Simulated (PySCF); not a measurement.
A GIAO shielding run with PySCF 2.14 (density fitting, non-relativistic, gas phase) on `CCNC(=O)[Si@H](N)OC`, C4H12N2O2Si:

```
$ OMP_NUM_THREADS=1 python probes_run.py task.json out

{"job": {"kind": "nmr", "xc": "PBE0", "basis": "pcSseg-1"}, "charge": 0, "multiplicity": 1}
C     -3.253700    -0.561724    -0.932463
C     -2.565606     0.423847     0.005573
N     -1.134034     0.226660     0.032304
C     -0.441821    -0.120217     1.133378
O     -0.973510    -0.276148     2.222840
Si     1.437139    -0.361445     0.953605
N      2.147626     0.791003     2.022031
O      1.741176    -0.005823    -0.607002
C      2.996916     0.054333    -1.215922
H     -2.895028    -0.434151    -1.951953
H     -3.051745    -1.582604    -0.618357
H     -4.328072    -0.398129    -0.919852
H     -2.910477     0.279794     1.032070
H     -2.788404     1.451717    -0.303487
H     -0.623882     0.328316    -0.830114
H      1.825623    -1.754407     1.218272
H      1.681555     0.931154     2.904684
H      3.146876     0.807945     2.159913
H      3.587274     0.870464    -0.794812
H      2.850740     0.227519    -2.282646
H      3.542434    -0.881162    -1.073832
```

Hardware: 1 thread of an Intel Xeon, shared host. The job also computes population analyses, field gradients.

Q: How large is the calculation?

A: 80 electrons, 220 basis functions and 1155 auxiliary functions.

Q: How long does it take, and how much memory does it need?

A: 2.2 min of wall time, with 15 SCF cycles and 5 response iterations; peak memory 0.98 GiB. Times on a shared host scatter by some tens of per cent.
